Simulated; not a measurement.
All-electron atom: Ga VII in [Ar] 3d7.

Calculated with a radial shooting solver on a logarithmic mesh with Libxc functionals: Dirac Kohn-Sham, HCTH/407, spin-unpolarised, spherical densities, point nucleus; open shells fill j = l - 1/2 first.

Energy parts (eV):
total: -52606.458
kinetic: 53656.691
electron-nucleus: -124006.101
Hartree: 19733.776
exchange-correlation: -1990.823

Orbitals (lengths in bohr, moments of r in powers of bohr; r(90%) holds 90 % of the orbital's charge):
orbital  occ.  eigenvalue (eV)  r(90%)  small-component weight
1s1/2       2        -10342.55  0.0869                1.25e-02
2s1/2       2        -1385.837   0.337                2.41e-03
2p1/2       2        -1241.980   0.308                2.40e-03
2p3/2       4        -1214.316   0.313                2.36e-03
3s1/2       2        -262.7033   0.941                5.78e-04
3p1/2       2        -215.3613   0.978                5.36e-04
3p3/2       4        -211.4152   0.991                5.24e-04
3d3/2       4        -130.9863    1.09                4.28e-04
3d5/2       3        -130.3885    1.10                4.25e-04

The highest occupied level is 3d5/2 at -130.39 eV. The density falls to 0.001 e/bohr^3 at r = 2.08 bohr.

Cost: the calculation behind this needed 0.1 s of wall time on one thread (processor not recorded).
